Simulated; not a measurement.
# Which is lower?

The two ends of one reaction step of CH11NOSi, singlet (PBE0-D4/def2-TZVP).

A:

Si1  (0.693, -0.508, -1.512)
H2  (0.448, -1.349, -0.306)
H3  (1.304, -1.407, -2.535)
H4  (-0.621, -0.064, -2.049)
C5  (1.828, 0.923, -1.133)
H6  (-1.217, 0.643, 1.166)
O7  (-0.929, 1.431, 0.660)
H8  (-0.968, -1.649, 1.536)
N9  (-1.507, -0.986, 2.082)
H10  (1.357, 1.556, -0.379)
H11  (2.789, 0.567, -0.755)
H12  (2.015, 1.516, -2.031)
H13  (-1.656, 1.633, 0.068)
H14  (-2.442, -1.359, 2.182)
H15  (-1.094, -0.946, 3.005)
(Å)

B:

Si1  (-0.155, 0.643, -1.577)
H2  (1.139, -2.869, 0.444)
H3  (-0.329, -0.751, -2.072)
H4  (-0.106, 1.537, -2.772)
C5  (1.366, 0.805, -0.535)
H6  (-1.225, 0.032, 1.299)
O7  (-1.448, 1.077, -0.626)
H8  (0.771, -2.336, 0.822)
N9  (-0.762, -0.559, 1.982)
H10  (1.511, 1.839, -0.214)
H11  (1.274, 0.170, 0.350)
H12  (2.249, 0.493, -1.099)
H13  (-2.293, 1.179, -1.067)
H14  (-1.423, -1.270, 2.270)
H15  (-0.569, 0.012, 2.796)
(Å)

Computed with an electronic-structure code (basis: def2-TZVPP); correlated methods freeze the cores. B3LYP uses VWN-RPA correlation.

(1) Which structure is lower at CCSD(T), and by how much? (To be estimated.)

No T1 diagnostic of these runs exceeds 0.010.

Results:

(1) By the calculation: B, by 11.02 kcal/mol (electronic energy, against the other). By their contacts, A is a complex of CH₆Si ([CH3][SiH3]) + H₂O + NH₃ and B is a complex of CH₆OSi ([CH3][SiH2][OH]) + NH₃ + H₂.

All methods give the same order:

| method | E(B) − E(A) (kcal/mol) |
| --- | --- |
| SPW92 | -7.28 |
| PBE-D4 | -8.97 |
| BLYP-D4 | -11.17 |
| r2SCAN-D4 | -11.52 |
| B97M-V | -11.19 |
| PBE0-D4 | -9.30 |
| B3LYP-D4 | -11.16 |
| r2SCAN0-D4 | -11.21 |
| BHLYP-D4 | -11.64 |
| CAM-B3LYP-D4 | -11.19 |
| wB97X-V | -10.92 |
| wB97M-V | -11.22 |
| B2PLYP | -11.33 |
| PBE-QIDH | -10.51 |
| RPA on PBE | -11.02 |
| HF | -12.10 |
| MP2 | -12.40 |
| CCSD | -10.93 |
| CCSD(T) | -11.02 |

Labels in which every atom is bracketed show which atoms are joined, not bond orders.

For scale, one of the runs: CCSD(T)/def2-TZVPP, 289 basis functions, launched by `dft run in.yaml --threads 8 --pin off --events-out ev --progress --plain --max-ram 19148MiB`. The run took 2.4 min on 8 CPU threads of an Arm Neoverse V1 (shared host), with 9.1 GiB of host memory at its peak.
